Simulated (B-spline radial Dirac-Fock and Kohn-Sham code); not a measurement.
## Auger decay of the M3 hole in Pa³⁺

System: Pa³⁺, configuration 1s2 2s2 2p6 3s2 3p6 3d10 4s2 4p6 4d10 4f14 5s2 5p6 5d10 5f2 6s2 6p6.

Input file task.json (cfg lists n, l and occupation; rrms is the nuclear radius in fm):

```json
{"items": [{
  "Z": 91,
  "q": 3,
  "cfg": [[1, 0, 2], [2, 0, 2], [2, 1, 6], [3, 0, 2], [3, 1, 6], [3, 2, 10], [4, 0, 2], [4, 1, 6], [4, 2, 10], [4, 3, 14], [5, 0, 2], [5, 1, 6], [5, 2, 10], [5, 3, 2], [6, 0, 2], [6, 1, 6]],
  "A": 231,
  "rrms": 5.6995,
  "do": ["binding", "quiet", "decay"],
  "holes": ["K", "L1", "L2", "L3", "M1", "M2", "M3", "M4", "M5", "N1", "N2", "N3", "N4", "N5", "N6", "N7"]
}]}
```

Run with: `python xray_run.py task.json out`

Method: a relativistic independent-particle model: LDA orbitals of the hole state, radiative multipoles to third order, Auger rates from the Coulomb interaction with a continuum orbital, Dirac-Fock energies. Computed with a radial B-spline solver. Kinetic energies are configuration averages from the vacuum level; the two-hole energies are estimated from single-hole states.

```csv
transition,kinetic energy (eV),width (meV),share (%)
M3-M4N6,128.9,196,1.9
M3-M4N7,137.4,281,2.7
M3-M5N6,293.9,2660,25.4
M3-M5N7,306.0,3250,31.0
M3-M4O3,318.8,132,1.3
M3-M5O1,368.6,292,2.8
M3-M5O2,433.9,304,2.9
M3-M5O3,486.0,325,3.1
M3-M5O4,585.6,106,1.0
M3-M5O5,593.7,156,1.5
M3-N3N3,2089.7,130,1.2
M3-N3N4,2350.1,196,1.9
M3-N3N5,2393.3,253,2.4
M3-N3N6,2733.4,191,1.8
M3-N3N7,2744.4,218,2.1
M3-N6N7,3386.9,225,2.1
```

Coster-Kronig rates are the weakest part of this model and often come out 1.5 to 2.5 times too large. The listed channels hold 85 % of the non-radiative rate. Summed by principal shells, of 10.5 eV in all: MMN 61.0 %, MNN 17.9 %, MMO 14.5 %, MNO 4.0 %, MMP 2.0 %, MNP 0.4 %.
